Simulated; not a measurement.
**Nudged elastic band run: C2H8S2Si**

Input file:

```yaml
crystal:
  periodic: [false, false, false]
  atoms:
    - { symbol: C, position_ang: [-1.603828, 0.936235, 1.189294] }
    - { symbol: S, position_ang: [0.050187, 1.443288, 0.615248] }
    - { symbol: C, position_ang: [0.288267, 0.284637, -0.804811] }
    - { symbol: Si, position_ang: [0.800955, -1.462379, -0.225049] }
    - { symbol: S, position_ang: [1.524542, 0.947413, -1.984814] }
    - { symbol: H, position_ang: [-2.375175, 1.115618, 0.412235] }
    - { symbol: H, position_ang: [-1.629767, -0.12525, 1.507741] }
    - { symbol: H, position_ang: [-1.832896, 1.572063, 2.066616] }
    - { symbol: H, position_ang: [-0.653082, 0.249071, -1.396185] }
    - { symbol: H, position_ang: [0.787731, -2.43347, -1.375488] }
    - { symbol: H, position_ang: [-0.134785, -1.971286, 0.841381] }
    - { symbol: H, position_ang: [2.189481, -1.365395, 0.34224] }
    - { symbol: H, position_ang: [2.60877, 0.774555, -1.173409] }
basis:
  gaussian: { orbitals: def2-SVP }
hamiltonian:
  xc: pbe
neb:
  order_check: false
  images: 7
  f_tol: 0.05
  max_iterations: 53
  final_atoms:
    - { symbol: C, position_ang: [-1.50741915, 1.06721962, 1.15685254] }
    - { symbol: S, position_ang: [0.33096532, 1.06117518, 1.07655095] }
    - { symbol: C, position_ang: [0.69607261, -0.01781857, -0.25891495] }
    - { symbol: Si, position_ang: [1.03217876, -1.81510915, 0.04988627] }
    - { symbol: S, position_ang: [0.75522787, 0.52686323, -1.86328175] }
    - { symbol: H, position_ang: [-1.95969845, 1.50245112, 0.24255234] }
    - { symbol: H, position_ang: [-1.89473779, 0.04180597, 1.31591771] }
    - { symbol: H, position_ang: [-1.78488977, 1.7006981, 2.02316162] }
    - { symbol: H, position_ang: [-0.43881775, 1.18207415, -2.23782514] }
    - { symbol: H, position_ang: [1.34691367, -2.50235548, -1.25887554] }
    - { symbol: H, position_ang: [-0.15034234, -2.52431306, 0.66953842] }
    - { symbol: H, position_ang: [2.1973282, -2.02804724, 0.98482495] }
    - { symbol: H, position_ang: [1.39761881, 1.77045612, -1.88538841] }
  initial_path:
    images:
      - { positions_ang: [[-1.603828, 0.936235, 1.189294], [0.050187, 1.443288, 0.615248], [0.288267, 0.284637, -0.804811], [0.800955, -1.462379, -0.225049], [1.524542, 0.947413, -1.984814], [-2.375175, 1.115618, 0.412235], [-1.629767, -0.12525, 1.507741], [-1.832896, 1.572063, 2.066616], [-0.653082, 0.249071, -1.396185], [0.787731, -2.43347, -1.375488], [-0.134785, -1.971286, 0.841381], [2.189481, -1.365395, 0.34224], [2.60877, 0.774555, -1.173409]] }
      - { positions_ang: [[-1.5853351, 0.93462622, 1.21603497], [0.06450837, 1.40519879, 0.64070375], [0.25211228, 0.25085512, -0.78269868], [0.81358439, -1.47501638, -0.21220389], [1.47604884, 0.91461595, -1.97913271], [-2.35566165, 1.14079634, 0.4319133], [-1.63928647, -0.10962285, 1.53217519], [-1.81401003, 1.58841164, 2.0830489], [-0.54923292, 0.2867535, -1.62525394], [0.79053647, -2.44576572, -1.3519022], [-0.13725571, -2.00480031, 0.85044197], [2.18397491, -1.39117954, 0.36462257], [2.52041662, 0.87022726, -1.15275023]] }
      - { positions_ang: [[-1.5668422, 0.93301743, 1.24277594], [0.07882975, 1.36710958, 0.6661595], [0.21595755, 0.21707324, -0.76058636], [0.82621378, -1.48765375, -0.19935877], [1.42755567, 0.88181889, -1.97345142], [-2.33614831, 1.16597468, 0.4515916], [-1.64880594, -0.0939957, 1.55660938], [-1.79512406, 1.60476027, 2.0994818], [-0.44538383, 0.32443599, -1.85432287], [0.79334195, -2.45806145, -1.32831639], [-0.13972642, -2.03831462, 0.85950293], [2.17846881, -1.41696409, 0.38700514], [2.43206324, 0.96589952, -1.13209146]] }
      - { positions_ang: [[-1.5483493, 0.93140865, 1.26951691], [0.09315112, 1.32902037, 0.69161525], [0.17980283, 0.18329136, -0.73847405], [0.83884317, -1.50029113, -0.18651366], [1.37906251, 0.84902184, -1.96777013], [-2.31663496, 1.19115302, 0.4712699], [-1.6583254, -0.07836856, 1.58104358], [-1.77623808, 1.62110891, 2.11591469], [-0.34153475, 0.36211849, -2.08339181], [0.79614742, -2.47035717, -1.30473059], [-0.14219713, -2.07182893, 0.8685639], [2.17296272, -1.44274863, 0.40938771], [2.34370986, 1.06157178, -1.11143269]] }
      - { positions_ang: [[-1.5298564, 0.92979987, 1.29625788], [0.10747249, 1.29093115, 0.717071], [0.1436481, 0.14950948, -0.71636173], [0.85147256, -1.5129285, -0.17366855], [1.33056934, 0.81622479, -1.96208884], [-2.29712162, 1.21633136, 0.49094819], [-1.66784487, -0.06274141, 1.60547777], [-1.75735211, 1.63745755, 2.13234759], [-0.23768566, 0.39980099, -2.31246075], [0.7989529, -2.4826529, -1.28114479], [-0.14466783, -2.10534324, 0.87762487], [2.16745663, -1.46853317, 0.43177027], [2.25535647, 1.15724404, -1.09077392]] }
      - { positions_ang: [[-1.52424709, 0.9641548, 1.26140654], [0.1633457, 1.23349216, 0.80694099], [0.28175423, 0.10767747, -0.60200003], [0.89664911, -1.58847366, -0.11777984], [1.18673398, 0.7438844, -1.93738707], [-2.21276583, 1.2878613, 0.42884923], [-1.7245681, -0.03660456, 1.53308775], [-1.76423653, 1.65326769, 2.1050511], [-0.28796868, 0.59536928, -2.29380185], [0.93594309, -2.48757854, -1.27557748], [-0.14608646, -2.21008569, 0.82560325], [2.17492452, -1.60841169, 0.57003394], [2.04092206, 1.31054706, -1.28942754]] }
      - { positions_ang: [[-1.51863778, 0.99850974, 1.22655521], [0.21921891, 1.17605317, 0.89681097], [0.41986036, 0.06584546, -0.48763834], [0.94182566, -1.66401883, -0.06189114], [1.04289861, 0.67154401, -1.9126853], [-2.12841003, 1.35939124, 0.36675027], [-1.78129133, -0.01046772, 1.46069774], [-1.77112094, 1.66907783, 2.0777546], [-0.3382517, 0.79093757, -2.27514294], [1.07293328, -2.49250419, -1.27001016], [-0.14750509, -2.31482815, 0.77358164], [2.18239241, -1.7482902, 0.70829761], [1.82648764, 1.46385008, -1.48808117]] }
      - { positions_ang: [[-1.51302847, 1.03286468, 1.19170387], [0.27509211, 1.11861418, 0.98668096], [0.55796648, 0.02401344, -0.37327665], [0.98700221, -1.73956399, -0.00600244], [0.89906324, 0.59920362, -1.88798352], [-2.04405424, 1.43092118, 0.30465131], [-1.83801456, 0.01566913, 1.38830772], [-1.77800536, 1.68488796, 2.05045811], [-0.38853473, 0.98650586, -2.25648404], [1.20992348, -2.49742984, -1.26444285], [-0.14892372, -2.4195706, 0.72156003], [2.18986031, -1.88816872, 0.84656128], [1.61205322, 1.6171531, -1.68673479]] }
      - { positions_ang: [[-1.50741915, 1.06721962, 1.15685254], [0.33096532, 1.06117518, 1.07655095], [0.69607261, -0.01781857, -0.25891495], [1.03217876, -1.81510915, 0.04988627], [0.75522787, 0.52686323, -1.86328175], [-1.95969845, 1.50245112, 0.24255234], [-1.89473779, 0.04180597, 1.31591771], [-1.78488977, 1.7006981, 2.02316162], [-0.43881775, 1.18207415, -2.23782514], [1.34691367, -2.50235548, -1.25887554], [-0.15034234, -2.52431306, 0.66953842], [2.1973282, -2.02804724, 0.98482495], [1.39761881, 1.77045612, -1.88538841]] }
```

Command:

```bash
$ dft run input.yaml --threads 2 --pin off --max-ram 3072MiB --backend cpu --events-out ev --progress --plain --runs-dir out
```

Output, in part (warnings, iteration lines):

```
NEB end point (image 0): max|allowed force component| = 7.313e-3 eV/Å (the criterion of neb.relax_end_points is 1.000e-2)
NEB end point (image 8): max|allowed force component| = 1.450e-2 eV/Å (the criterion of neb.relax_end_points is 1.000e-2)
NEB iter   1: max|band force component| = 5.585e0 eV/Å  barrier→ = 4.8909 eV  barrier← = 2.8639 eV  Δτ_max = 0.2000 Å  (299 SCF iters)
NEB iter   2: max|band force component| = 3.291e0 eV/Å  barrier→ = 3.7617 eV  barrier← = 1.7347 eV  Δτ_max = 0.2000 Å  (229 SCF iters)
NEB iter   3: max|band force component| = 3.372e0 eV/Å  barrier→ = 3.3376 eV  barrier← = 1.3106 eV  Δτ_max = 0.2000 Å  (206 SCF iters)
NEB iter   4: max|band force component| = 1.988e0 eV/Å  barrier→ = 3.0468 eV  barrier← = 1.0198 eV  Δτ_max = 0.2000 Å  (211 SCF iters)
NEB iter   5: max|band force component| = 1.910e0 eV/Å  barrier→ = 2.8792 eV  barrier← = 0.8522 eV  Δτ_max = 0.2000 Å  (208 SCF iters)
NEB iter   6: max|band force component| = 1.700e0 eV/Å  barrier→ = 2.7379 eV  barrier← = 0.7108 eV  Δτ_max = 0.2000 Å  (206 SCF iters)
NEB iter   7: max|band force component| = 1.058e0 eV/Å  barrier→ = 2.5776 eV  barrier← = 0.5506 eV  Δτ_max = 0.2000 Å  (204 SCF iters)
NEB iter   8: max|band force component| = 6.153e-1 eV/Å  barrier→ = 2.4185 eV  barrier← = 0.3915 eV  Δτ_max = 0.2000 Å  (204 SCF iters)
NEB iter   9: max|band force component| = 1.142e0 eV/Å  barrier→ = 2.2874 eV  barrier← = 0.2604 eV  Δτ_max = 0.1003 Å  (202 SCF iters)
NEB iter  10: max|band force component| = 4.427e-1 eV/Å  barrier→ = 2.2371 eV  barrier← = 0.2101 eV  CI = image 6  Δτ_max = 0.2000 Å  (203 SCF iters)
NEB iter  11: max|band force component| = 1.079e0 eV/Å  barrier→ = 2.4085 eV  barrier← = 0.3815 eV  CI = image 6  Δτ_max = 0.0956 Å  (210 SCF iters)
NEB iter  12: max|band force component| = 1.535e0 eV/Å  barrier→ = 2.5415 eV  barrier← = 0.5145 eV  CI = image 6  Δτ_max = 0.1010 Å  (204 SCF iters)
NEB iter  13: max|band force component| = 1.652e0 eV/Å  barrier→ = 2.6091 eV  barrier← = 0.5821 eV  CI = image 6  Δτ_max = 0.2000 Å  (205 SCF iters)
NEB iter  14: max|band force component| = 1.838e0 eV/Å  barrier→ = 2.8054 eV  barrier← = 0.7784 eV  CI = image 6  Δτ_max = 0.2000 Å  (207 SCF iters)
NEB iter  15: max|band force component| = 1.580e0 eV/Å  barrier→ = 2.9858 eV  barrier← = 0.9587 eV  CI = image 6  Δτ_max = 0.2000 Å  (207 SCF iters)
NEB iter  16: max|band force component| = 1.200e0 eV/Å  barrier→ = 2.9523 eV  barrier← = 0.9253 eV  CI = image 6  Δτ_max = 0.1985 Å  (205 SCF iters)
NEB iter  17: max|band force component| = 1.221e0 eV/Å  barrier→ = 2.8616 eV  barrier← = 0.8346 eV  CI = image 6  Δτ_max = 0.1989 Å  (211 SCF iters)
NEB iter  18: max|band force component| = 1.132e0 eV/Å  barrier→ = 2.7348 eV  barrier← = 0.7078 eV  CI = image 6  Δτ_max = 0.2000 Å  (203 SCF iters)
NEB iter  19: max|band force component| = 8.038e-1 eV/Å  barrier→ = 2.6261 eV  barrier← = 0.5991 eV  CI = image 6  Δτ_max = 0.1989 Å  (202 SCF iters)
NEB iter  20: max|band force component| = 6.998e-1 eV/Å  barrier→ = 2.5761 eV  barrier← = 0.5491 eV  CI = image 6  Δτ_max = 0.2000 Å  (204 SCF iters)
NEB iter  21: max|band force component| = 3.329e-1 eV/Å  barrier→ = 2.5152 eV  barrier← = 0.4882 eV  CI = image 6  Δτ_max = 0.2000 Å  (203 SCF iters)
NEB iter  22: max|band force component| = 2.855e-1 eV/Å  barrier→ = 2.4808 eV  barrier← = 0.4538 eV  CI = image 6  Δτ_max = 0.2000 Å  (203 SCF iters)
NEB iter  23: max|band force component| = 5.774e-1 eV/Å  barrier→ = 2.5005 eV  barrier← = 0.4735 eV  CI = image 6  Δτ_max = 0.1005 Å  (201 SCF iters)
NEB iter  24: max|band force component| = 3.422e-1 eV/Å  barrier→ = 2.4792 eV  barrier← = 0.4522 eV  CI = image 6  Δτ_max = 0.1990 Å  (201 SCF iters)
NEB iter  25: max|band force component| = 4.613e-1 eV/Å  barrier→ = 2.4570 eV  barrier← = 0.4300 eV  CI = image 6  Δτ_max = 0.1001 Å  (200 SCF iters)
NEB iter  26: max|band force component| = 3.623e-1 eV/Å  barrier→ = 2.4654 eV  barrier← = 0.4384 eV  CI = image 6  Δτ_max = 0.1000 Å  (203 SCF iters)
NEB iter  27: max|band force component| = 1.767e-1 eV/Å  barrier→ = 2.4814 eV  barrier← = 0.4544 eV  CI = image 6  Δτ_max = 0.2000 Å  (204 SCF iters)
NEB iter  28: max|band force component| = 2.059e-1 eV/Å  barrier→ = 2.5004 eV  barrier← = 0.4733 eV  CI = image 6  Δτ_max = 0.1003 Å  (204 SCF iters)
NEB iter  29: max|band force component| = 1.954e-1 eV/Å  barrier→ = 2.4961 eV  barrier← = 0.4691 eV  CI = image 6  Δτ_max = 0.0996 Å  (201 SCF iters)
NEB iter  30: max|band force component| = 2.306e-1 eV/Å  barrier→ = 2.5011 eV  barrier← = 0.4740 eV  CI = image 6  Δτ_max = 0.1005 Å  (202 SCF iters)
NEB iter  31: max|band force component| = 1.781e-1 eV/Å  barrier→ = 2.5170 eV  barrier← = 0.4900 eV  CI = image 6  Δτ_max = 0.2000 Å  (207 SCF iters)
NEB iter  32: max|band force component| = 4.547e-1 eV/Å  barrier→ = 2.5451 eV  barrier← = 0.5181 eV  CI = image 6  Δτ_max = 0.1984 Å  (209 SCF iters)
NEB iter  33: max|band force component| = 7.153e-1 eV/Å  barrier→ = 2.5798 eV  barrier← = 0.5527 eV  CI = image 6  Δτ_max = 0.2000 Å  (209 SCF iters)
NEB iter  34: max|band force component| = 9.896e-1 eV/Å  barrier→ = 2.6829 eV  barrier← = 0.6559 eV  CI = image 6  Δτ_max = 0.1001 Å  (204 SCF iters)
NEB iter  35: max|band force component| = 1.149e0 eV/Å  barrier→ = 2.6200 eV  barrier← = 0.5930 eV  CI = image 6  Δτ_max = 0.1009 Å  (204 SCF iters)
NEB iter  36: max|band force component| = 1.394e0 eV/Å  barrier→ = 2.5920 eV  barrier← = 0.5650 eV  CI = image 6  Δτ_max = 0.2000 Å  (208 SCF iters)
NEB iter  37: max|band force component| = 1.108e0 eV/Å  barrier→ = 2.5219 eV  barrier← = 0.4949 eV  CI = image 6  Δτ_max = 0.2000 Å  (214 SCF iters)
NEB iter  38: max|band force component| = 5.686e-1 eV/Å  barrier→ = 2.4967 eV  barrier← = 0.4697 eV  CI = image 6  Δτ_max = 0.2000 Å  (207 SCF iters)
NEB iter  39: max|band force component| = 3.678e-1 eV/Å  barrier→ = 2.4734 eV  barrier← = 0.4464 eV  CI = image 6  Δτ_max = 0.2000 Å  (203 SCF iters)
NEB iter  40: max|band force component| = 1.116e0 eV/Å  barrier→ = 2.4786 eV  barrier← = 0.4516 eV  CI = image 6  Δτ_max = 0.0999 Å  (210 SCF iters)
NEB iter  41: max|band force component| = 3.021e-1 eV/Å  barrier→ = 2.4702 eV  barrier← = 0.4432 eV  CI = image 6  Δτ_max = 0.1997 Å  (207 SCF iters)
NEB iter  42: max|band force component| = 5.317e-1 eV/Å  barrier→ = 2.4840 eV  barrier← = 0.4569 eV  CI = image 6  Δτ_max = 0.1008 Å  (209 SCF iters)
NEB iter  43: max|band force component| = 6.347e-1 eV/Å  barrier→ = 2.4884 eV  barrier← = 0.4614 eV  CI = image 6  Δτ_max = 0.0500 Å  (205 SCF iters)
NEB iter  44: max|band force component| = 4.196e-1 eV/Å  barrier→ = 2.4836 eV  barrier← = 0.4566 eV  CI = image 6  Δτ_max = 0.0999 Å  (197 SCF iters)
NEB iter  45: max|band force component| = 3.516e-1 eV/Å  barrier→ = 2.4747 eV  barrier← = 0.4477 eV  CI = image 6  Δτ_max = 0.1996 Å  (206 SCF iters)
NEB iter  46: max|band force component| = 6.796e-1 eV/Å  barrier→ = 2.4564 eV  barrier← = 0.4294 eV  CI = image 6  Δτ_max = 0.0998 Å  (218 SCF iters)
NEB iter  47: max|band force component| = 8.152e-1 eV/Å  barrier→ = 2.4542 eV  barrier← = 0.4272 eV  CI = image 6  Δτ_max = 0.1000 Å  (204 SCF iters)
NEB iter  48: max|band force component| = 2.939e-1 eV/Å  barrier→ = 2.4648 eV  barrier← = 0.4378 eV  CI = image 6  Δτ_max = 0.1989 Å  (206 SCF iters)
NEB iter  49: max|band force component| = 2.568e-1 eV/Å  barrier→ = 2.4836 eV  barrier← = 0.4566 eV  CI = image 6  Δτ_max = 0.1992 Å  (207 SCF iters)
NEB iter  50: max|band force component| = 2.754e-1 eV/Å  barrier→ = 2.4636 eV  barrier← = 0.4366 eV  CI = image 6  Δτ_max = 0.0999 Å  (197 SCF iters)
NEB iter  51: max|band force component| = 2.171e-1 eV/Å  barrier→ = 2.4531 eV  barrier← = 0.4261 eV  CI = image 6  Δτ_max = 0.1002 Å  (199 SCF iters)
NEB iter  52: max|band force component| = 1.727e-1 eV/Å  barrier→ = 2.4621 eV  barrier← = 0.4350 eV  CI = image 6  Δτ_max = 0.0995 Å  (192 SCF iters)
NEB iter  53: max|band force component| = 3.362e-1 eV/Å  barrier→ = 2.4839 eV  barrier← = 0.4568 eV  CI = image 6  Δτ_max = 0.0500 Å  (207 SCF iters)
Error: NEB band did not converge after 53 iterations: max|band force component| = 3.36e-1 eV/Å (threshold 5.0e-2); raise `neb.max_iterations` in a new run, which can start from the last band evaluated (`neb.initial_path`, with `crystal.atoms` and `neb.final_atoms` set to its first and last images), …
```

The run ended unconverged. The band didn't meet its force threshold, so its energies are provisional: the largest band force was still 0.34 eV/Å, and over the last iterations the top moved between 2.45 and 2.48 eV. Inner images lie below an end point, which means an intermediate or an end that isn't the lowest structure nearby. The orbitals stay closed-shell, which can raise the energy where a bond breaks towards radicals; this wasn't checked here.

Final band (atoms are numbered from 1 in the order of the input):

```csv
image,path coordinate (Å),energy (eV),C3–H9 (Å),S5–H9 (Å)
0,0.00,0.00,1.11,2.36
1,1.35,0.03,1.11,2.36
2,2.71,-0.04,1.11,2.37
3,4.06,-0.10,1.11,2.37
4,5.42,0.02,1.11,2.39
5,6.77,1.67,1.21,1.94
6,8.13,2.48,2.80,1.38
7,9.63,2.15,2.55,1.40
8,11.14,2.03,2.58,1.41
```

The run took 14 min on 2 threads of Arm Neoverse V2 (shared host), peak memory 0.17 GiB.
